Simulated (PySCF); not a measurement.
# AtCl₃, singlet: computed properties

These are results of PBE in PySCF with At def2-SVP with ECP60, Cl def2-SVP; scalar-relativistic core potentials, no spin–orbit coupling; density-fitted integrals, not measurements.

The structure is a minimum.

Z-matrix (Å, degrees; charge 0 multiplicity 1):
```
At
Cl 1 2.5637
Cl 1 2.5637 2 120.00
Cl 1 2.5637 2 120.00 3 180.00
```

* Point group: D3h
* Bond lengths: At–Cl 2.564 Å (×3)
* Bond angles: Cl–At–Cl 120.0° (×3)
* Lowest empty level: -4.78 eV
* Atomisation energy without zero-point energy: 590 kJ/mol
* Enthalpy at 298.15 K above 0 K: 19.57 kJ/mol
* Entropy at 298.15 K and 1 bar: 362.7 J/(mol K)
* Zero-point energy: 6.5 kJ/mol
* Highest occupied level: -6.72 eV
* Heat capacity Cp at 298.15 K: 79.1 J/(mol K)
* Principal quadrupole moments (Buckingham, traceless) about the centre of mass: -2.08, -2.08, 4.17 D Å
* Rotational constants: 0.0489, 0.0489, 0.02445 cm⁻¹
* Dipole moment: 0.00 D
* Principal polarisabilities: 33.2, 101.3, 101.3 bohr³
* Rotational symmetry number: 6

Harmonic modes (masses in u: At 209.987, Cl 34.969):
```tsv
symmetry	ω (cm⁻¹)	IR (km/mol, summed over degenerate members)
e'	49	0.3
a2''	110	4.1
a1'	291	0.0
e'	295	113
```

In D3h the vibrations span 2e' + a2'' + a1'. The a1' mode carries no infrared intensity, as symmetry demands.

Charges (e):
```tsv
atom	Mulliken	Löwdin	polar tensor	Mayer order to At1
At1	0.74	0.57	1.29	–
Cl2,3,4	-0.25	-0.19	-0.43	0.83
```

Mulliken populations on At1 (electrons outside its core potential): s 4.02, p 10.02, d 10.22.

Counting electrons, astatine keeps 4 of its valence electrons outside its bonds, so the VSEPR class is AX3E2 and the expected shape is T-shaped (C2v). The calculation gives D3h instead.

Other isomers or separated fragments may lie lower. No spin–orbit coupling is included, which matters more the heavier the element.

The final relaxation and frequency run took 25 s on 2 threads of a shared Arm Neoverse N1 host, with 80 basis functions and 6 gradients; the process peaked at 0.83 GiB. Launch command: `OMP_NUM_THREADS=2 python axn.py task.json out`.
